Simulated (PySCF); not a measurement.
Geometry:
```json
{"atom": "B1", "x (Å)": "-0.246", "y (Å)": "-0.405", "z (Å)": "-1.227"}
{"atom": "N2", "x (Å)": "-0.212", "y (Å)": "-0.403", "z (Å)": "0.393"}
{"atom": "C3", "x (Å)": "0.456", "y (Å)": "0.730", "z (Å)": "1.052"}
{"atom": "H4", "x (Å)": "0.225", "y (Å)": "-1.290", "z (Å)": "0.658"}
{"atom": "H5", "x (Å)": "-1.191", "y (Å)": "-0.473", "z (Å)": "0.687"}
{"atom": "H6", "x (Å)": "0.400", "y (Å)": "0.632", "z (Å)": "2.144"}
{"atom": "H7", "x (Å)": "1.502", "y (Å)": "0.749", "z (Å)": "0.722"}
{"atom": "H8", "x (Å)": "-0.035", "y (Å)": "1.654", "z (Å)": "0.724"}
{"atom": "Cl9", "x (Å)": "1.500", "y (Å)": "-0.445", "z (Å)": "-1.773"}
{"atom": "Cl10", "x (Å)": "-1.141", "y (Å)": "1.110", "z (Å)": "-1.724"}
{"atom": "Cl11", "x (Å)": "-1.160", "y (Å)": "-1.945", "z (Å)": "-1.625"}
```

A single conformation, in vacuum, rapidly exchanging positions averaged, no relativistic terms. Structure optimised with PBE0-D3(BJ)/def2-SVP; shieldings: GIAO PBE0/pcSseg-1; PySCF.

References, each an isolated molecule treated in the same way: TMS for ¹³C (184.41 ppm), ¹H (31.27 ppm); BF3·OEt2 for ¹¹B (100.73 ppm); ¹⁵N (265.67 ppm) vs NH3; HCl for ³⁵Cl (943.27 ppm).

```
        atoms  nucleus  count  δ (ppm)
Cl9/Cl10/Cl11     ³⁵Cl      3       99
        H4/H5       ¹H      2     2.83
           B1      ¹¹B      1        ?
           N2      ¹⁵N      1     86.4
           C3      ¹³C      1     28.1
     H6/H7/H8       ¹H      3        ?
```

Complete the table.

Answers


- H6/H7/H8: 2.73 ppm, hydrogen on a carbon bonded to N
- B1: 6.3 ppm, boron bonded to 3 Cl, N

OH and NH positions are those of a molecule without intermolecular hydrogen bonds; in solution they move with solvent, concentration and temperature, and exchange usually removes their couplings. Shifts are as computed. Against solution values, carbons near 30 ppm lie about +2 ppm off and those near 130 ppm about +5 ppm. Of 1211 compounds with measured shifts, 218 miss one by over three times the rms of a fit or turn the order of signals round; such compounds aren't used in these exercises. The averaged Cl atoms aren't alike in the static structure (σ from 814 to 860 ppm); the average presumes fast exchange among these sites. Experimental scales use liquid or dissolved standards, which lie at an offset from isolated NH3 (liquid NH3: subtract about 20 ppm).

The PBE0/pcSseg-1 NMR shielding run behind this (11 atoms in its input) needed 46 s on one thread of AMD EPYC, with a peak memory of 0.84 GiB. The host was shared with other jobs, which can slow a run.
